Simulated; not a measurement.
A set of 12 reactions (ligand exchange), with CCSD(T)/CBS values in kJ/mol:

```
                                                                  reaction      ΔE
          `[NH2][Ti]([OH])([F])[F]` + H–F → `[NH2][Ti]([F])([F])[F]` + H₂O   -38.4
       `[F][Ge]([F])([F])[GeH3]` + HBr → `[GeH3][Br]` + `[F][GeH]([F])[F]`   -38.7
                            `C[Si](N)(O)Cl` + HCl → `C[Si](N)(Cl)Cl` + H₂O     5.2
     `CB(N)[SiH2][SiH3]` + `OC(O)(O)F` → `OC(O)(F)O[SiH3]` + `CB(N)[SiH3]`   -77.6
                    `[GeH3][SeH]` + `N[SiH2]S` → `N[SiH2][S][GeH3]` + H₂Se     2.6
                     `CS[S][GeH3]` + `OC[TeH]` → `[GeH3][O]C[TeH]` + `CSS`    30.2
         `O[Si](O)(F)O[SiH3]` + `CC(N)S` → `CC(S)N[SiH3]` + `O[Si](O)(O)F`    50.2
                             `C[O][Mg][SH]` + HCl → `[SH][Mg][Cl]` + CH₃OH   -79.0
        `[CH3][Al]([OH])[SiH2]F` + H₂S → `[CH3][Al]([OH])[SH]` + `F[SiH3]`  -126.9
`C[N](C)[Hf]([NH2])([NH2])[F]` + HCl → `[NH2][Hf]([NH2])([F])[Cl]` + `CNC`  -100.4
                `C[SiH2]B(F)S` + `[OH][GeH3]` → `C[SiH2][O][GeH3]` + `FBS`  -130.7
  `OC(F)O[SiH2]F` + `[BH2][GeH2][OH]` → `[BH2][GeH2][O][SiH2]F` + `OC(O)F`   -18.4
```

Calculated with an electronic-structure code (gas phase, PBE0-D4/def2-TZVP geometries, no zero-point term in ΔE). CBS: MP2 limit from def2 TZ/QZ plus the TZ coupled-cluster correction, frozen cores. This one scheme is used for every species. Functionals use def2-TZVPP. B3LYP here is the variant with VWN-RPA as its local correlation; programs differ in this. def2 core potentials past Kr. For Br, Ge, Hf, Mg, Se, Te, Ti outer-core shells are correlated without core-valence functions, which leaves a few kJ/mol of doubt a bond. Scalar relativity is left out up to krypton. Each species was taken in one conformer, which may not be the lowest.

**Question.** Give the mean, mean absolute and largest difference (level minus CCSD(T)/CBS, kJ/mol) for: PBE-D4, r2SCAN-D4, PBE0-D4, ωB97X-V, ωB97M-V, B2PLYP, PBE, r2SCAN, B3LYP, SCS-MP2/def2-TZVPP, CCSD/def2-TZVPP, HF/def2-QZVPP, HF/CBS(def2), MP2/CBS(def2). (Best estimate.)

**Answer.** The program gave:
```
             level   mean  mean absolute  largest
            PBE-D4    5.5           10.2     25.0
         r2SCAN-D4   -0.2            4.4    -11.2
           PBE0-D4    2.2            7.4     18.8
           ωB97X-V   -1.4            3.7     -9.9
           ωB97M-V   -2.0            2.9     -7.9
            B2PLYP   -1.7            3.8     -7.5
               PBE    4.9           10.4     24.3
            r2SCAN   -0.5            4.6    -11.8
             B3LYP   -0.5            4.9    -13.7
SCS-MP2/def2-TZVPP   -3.4            5.1    -11.1
   CCSD/def2-TZVPP   -1.0            3.2      7.4
     HF/def2-QZVPP  -11.4           18.3    -34.2
      HF/CBS(def2)  -11.5           18.4    -34.2
     MP2/CBS(def2)   -2.6            3.8    -11.6
```

The largest T1 diagnostic in the set is 0.024, for `[NH2][Ti]([OH])([F])[F]` (customary mark 0.02).

CCSD(T)/CBS is a level of theory with its own doubt, and the functionals carry their triple-zeta basis error, so these figures describe this set and don't rank the functionals.

Wall-clock times of runs on species here (2 to 17 atoms): PBE-D4/def2-TZVPP single point (45 runs), 0.2 to 10 s each on 2 to 4 threads, plus one NVIDIA H100 GPU for one of the runs; r2SCAN-D4/def2-TZVPP single point (45 runs), 0.45 to 14 s each on 2 to 4 threads, plus one NVIDIA H100 GPU for one of the runs; wB97X-V/def2-TZVPP single point (45 runs), 0.4 to 20 s each on 2 to 4 threads, plus one NVIDIA H100 GPU for one of the runs; wB97M-V/def2-TZVPP single point (45 runs), 0.55 to 29 s each on 2 to 4 threads, plus one NVIDIA H100 GPU for one of the runs; PBE0-D4/def2-TZVP relaxation (45 runs), 0.6 s to 3.9 min each on 2 to 4 threads, plus one NVIDIA H100 GPU for one of the runs; CCSD(T)/def2-TZVPP single point (45 runs), 0.25 s to 12 min each on 2 to 4 threads, plus one NVIDIA H100 GPU for 2 of the runs. They ran on various AMD EPYC, Arm Neoverse and Intel Xeon processors (where recorded). Some hosts and some GPUs were shared with other jobs. The program was a development build.
